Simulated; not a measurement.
Cost and result for the atomization energy of CH8SeSi2 (`[SiH3]C[Se][SiH3]`) (12 atoms, 11 bonds).

Z-matrix (Å, degrees):
```
Si
C 1 1.876
H 1 1.491 2 110.3
H 1 1.484 2 109.2 3 119.8
H 1 1.485 2 109.9 3 -119.9
Se 2 1.973 1 110.7 3 -180.0
H 2 1.091 1 113.1 3 57.4
H 2 1.091 1 111.1 3 -63.5
Si 6 2.270 2 97.9 1 -85.8
H 9 1.483 6 105.5 2 -174.3
H 9 1.485 6 112.7 2 65.8
H 9 1.487 6 109.9 2 -55.2
```

Charge 0, multiplicity 1. Correlated methods include outer-core shells of Se, which these sets cover unevenly. Scalar relativity is left out up to krypton. Geometry: relaxed with PBE0-D4/def2-TZVP. It is one conformer, not always the lowest. Program: an electronic-structure code. All runs use 4 threads of an AMD EPYC 7B13 on a shared host. Times are those of one run each, without the atoms' runs, and a repeat can differ threefold. Electronic energies, without spin–orbit coupling; frozen cores. CCSD(T)/CBS adds CCSD(T) − MP2 in def2-TZVPP to the MP2 limit, and its time is that of the two runs behind it. T1 = 0.010. With those shells the extrapolation isn't a true limit. B3LYP takes the VWN-RPA correlation (the form of Gaussian; ORCA's B3LYP/G).

CCSD(T)/CBS is a level of theory with its own doubt, some kJ/mol a heavy atom from the limit and from the frozen cores, so smaller differences don't rank the functionals.

```
                             level  functions  wall time  atomization (kJ/mol)  difference from CCSD(T)/CBS  per bond
   PBE-D4/def2-TZVPP (with forces)        275      2.7 s                3714.7                        -27.9      -2.5
r2SCAN-D4/def2-TZVPP (with forces)        275      4.3 s                3728.5                        -14.1      -1.3
                PBE0-D4/def2-TZVPP        275      4.4 s                3699.2                        -43.4      -3.9
 B3LYP-D4/def2-TZVPP (with forces)        275      6.5 s                3725.2                        -17.4      -1.6
                 B2PLYP/def2-TZVPP        275        7 s                3671.9                        -70.7      -6.4
                ωB97X-V/def2-TZVPP        275      9.5 s                3754.0                         11.4       1.0
  ωB97M-V/def2-TZVPP (with forces)        275       14 s                3726.5                        -16.1      -1.5
                    MP2/def2-QZVPP        526       32 s                3691.8                        -50.8      -4.6
                CCSD(T)/def2-TZVPP        275    3.4 min                3645.4                        -97.2      -8.8
                 CCSD(T)/CBS(def2)          –    3.9 min                3742.6                          0.0       0.0
```

The D4 term adds +50.0 kJ/mol with B3LYP and +26.3 kJ/mol with PBE0; it sums over pairs of atoms, weighted by their polarisabilities, and B3LYP, whose exchange is more repulsive, gets the larger term. From PBE to PBE0 (25 % exact exchange), in def2-TZVPP and without D4, the atomization energy moves by −11.1 kJ/mol: exact exchange takes away binding that semilocal exchange gives to molecules. In def2-TZVPP, CCSD(T) changes the Hartree–Fock value by +846.0 kJ/mol (the triples alone add +40.8 kJ/mol) and MP2 changes it by +835.2 kJ/mol; breaking electron pairs costs correlation energy, which Hartree–Fock lacks.

For some Ge, Se and Sn compounds the MP2-based and the directly extrapolated limit differ by 10 to 25 kJ/mol.
